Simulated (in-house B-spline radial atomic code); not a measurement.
Cn⁺. Computed with a B-spline radial atomic code. Model: all-electron spherical atom, spin shells full or empty, radial basis limit, no spin-orbit coupling, Breit or QED, empty-state partial waves extrapolated as (l+1/2)^-4, RPA, G0W0 and static COHSEX of the highest shell as one setting changes (uncorrelated shells keep exact exchange).

Configuration taken from the isoelectronic series.

Without the two-electron picture change, core correlation of heavy ions comes too large.

Given: element Cn; charge 1; filled core Rn; hamiltonian one-electron scalar X2C; mean-field start Hartree-Fock; highest l of empty states 9; nuclear rms radius 6.0716 fm; highest mean-field shell 7s up.

Shell: 5f 7 7, 6d 5 5, 7s 1 0 (electrons up and down).

```csv
natural log step of frequency grid,RPA correlation energy (hartree),G0W0 level (eV),G0W0 minus most complete (meV),RPA minus most complete (millihartree),linearised minus solved G0W0 (meV)
0.25,-10.317,-22.397,0,0,-1.7
0.4,-10.317,-22.397,0,0,-1.7
0.6,?,?,?,?,?
0.9,-10.317,-22.397,0,-0.1,-1.7
1.3,-10.318,-22.397,-0.2,-1.8,-1.7
1.8,-10.349,-22.396,0.5,-32.2,-1.5
2.5,?,?,?,?,?
3.5,-10.079,-22.512,-115.5,237.3,-0.3
```

Problem. What follows for natural log step of frequency grid = 0.6?

Solution. RPA correlation energy -10.317 hartree; G0W0 level -22.397 eV; G0W0 minus most complete 0 meV; RPA minus most complete 0 millihartree; linearised minus solved G0W0 -1.7 meV.

Problem. What follows for natural log step of frequency grid = 2.5?

Solution. RPA correlation energy -10.203 hartree; G0W0 level -22.366 eV; G0W0 minus most complete 30.7 meV; RPA minus most complete 113.8 millihartree; linearised minus solved G0W0 -1.9 meV.

Time and hardware: 8 timed runs behind this needed 8.5 to 41 s of wall time each (median 14 s), on one thread of Arm Neoverse N1. The hosts were shared with other jobs, which can slow a run.
